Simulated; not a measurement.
Results of a calculation; reference values are marked as such.
Species: the thorium ion Th2.2+. Configuration: [Hg] 5f1 6p(up 3, down 2.8) 6d1 (fractional occupations, a model configuration). Level of theory: non-relativistic Kohn-Sham, BLYP, spin-polarised, spherical densities, point nucleus; open shells are filled with parallel spins first (spin-orbit coupling, left out, can overturn this in heavy ions); relativity is left out, which matters for an element this heavy (a radial shooting solver on a logarithmic mesh with Libxc functionals).

Normalised radial functions P(r) = r R(r), r in bohr:

```
   r/bohr * 6d up (the largest magnitude, 0.692, reaches the edge; | marks zero)
 0.002225                             *
 0.003538                             *
 0.005582                             *
 0.008878                             *
  0.01412                             *
  0.02228                             |*
  0.03543                             | *
  0.05635                             |   *
   0.0889                             |     *
   0.1414                             | *
   0.2249                       *     |
   0.3548                       *     |
   0.5643                             |        *
   0.8975                             |        *
    1.416                *            |
    2.252  *                          |
    3.582           *                 |
    5.651                        *    |
    8.987                             *
```

6d up: eigenvalue -16.584 eV, 3 radial nodes at r = 0.163, 0.433, 1.12 bohr, <r> = 2.70 bohr, 90 % of the charge inside 3.98 bohr.

Run time: the run behind this took 0.28 s on one thread (processor not recorded).
